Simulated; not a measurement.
Reactions of `N[Si](O)(S)Cl`.

Isolated molecules relaxed with PBE0-D4/def2-TZVP; ΔE leaves out vibrations. CCSD(T)/CBS is the MP2 limit (def2-TZVPP, def2-QZVPP) plus CCSD(T) − MP2 in def2-TZVPP, frozen cores. This one scheme is used for every species, atoms too. For atomizations the MP2-based limit and the directly extrapolated one differ by several kJ/mol either way, and by 10 to 25 for some Ge, Se and Sn compounds, so smaller differences from it don't rank the levels. DFT in def2-TZVPP. Open shells (•) are unrestricted, without spin–orbit coupling. Spin–orbit coupling would lower the free atoms: a little for Cl, O, S, Si. def2 core potentials past Kr. Bonds to Br, Se, Sn are less sure, by a few kJ/mol each and by 10 to 20 or more in all where they break to atoms, as the def2 sets lack core-valence functions. Scalar relativity is left out up to krypton. One conformer a species, not always the lowest.

| reaction | ωB97X-V (kJ/mol) | B2PLYP (kJ/mol) | HF/CBS(def2) (kJ/mol) | PBE-D4 (kJ/mol) |
| --- | --- | --- | --- | --- |
| `N[Si](O)(S)Cl` + H₂ → `N[SiH](O)S` + HCl | 90 | 86 | 74 | 92 |
| `N[Si](O)(S)Cl` + H₂Se → `N[Si](O)(S)[SeH]` + HCl | 43 | 43 | 54 | 34 |
| `N[Si](O)(S)Cl` → Cl• + 4 H• + N• + O• + S• + Si• | 3228 | 3154 | 2223 | 3257 |
| `N[Si](O)(S)Cl` + `CC(=O)C=O` → `N[Si](S)(Cl)C=O` + acetic acid | 88 | 92 | 102 | 73 |
| `N[Si](O)(S)Cl` + `BO[SiH2]S` → `N[SiH](S)Cl` + `BO[SiH](O)S` | 1 | 0 | 0 | 0 |
| `N[Si](O)(S)Cl` + NH₃ → `N[Si](N)(O)Cl` + H₂S | -12 | -14 | -26 | -2 |
| `N[Si](O)(S)Cl` + `[OH][Sn][Br]` → `N[Si](O)(O)S` + `[Cl][Sn][Br]` | -76 | -80 | -98 | -72 |
| `N[Si](O)(S)Cl` + `C=CCC` → `C[Si](N)(O)S` + `C=CCCl` | 123 | 123 | 131 | 117 |
| `N[Si](O)(S)Cl` + CH₄ → `C[Si](O)(S)Cl` + NH₃ | 61 | 63 | 71 | 54 |

(1) Give the CCSD(T)/CBS values in the same order. (An estimate is asked.)

Largest T1 diagnostic: 0.015, for `CC(=O)C=O`.

Answers

(1) The calculation gave: 91, 37, 3220, 97, 0, -12, -77, 123, 59 kJ/mol.

Wall times of runs on species here (2 to 12 atoms): PBE0-D4/def2-TZVPP single point (23 runs), 0.05 to 7.5 s each; wB97X-V/def2-TZVPP single point (23 runs), 0.15 to 18 s each; MP2/def2-QZVPP single point (17 runs), 5 to 52 s each; PBE0-D4/def2-TZVP vibrational analysis (21 runs), 0.15 s to 2.6 min each. They ran on 2 to 4 threads of various AMD EPYC, Arm Neoverse and Intel Xeon processors (where recorded). Some hosts were shared, and the program was a development build.
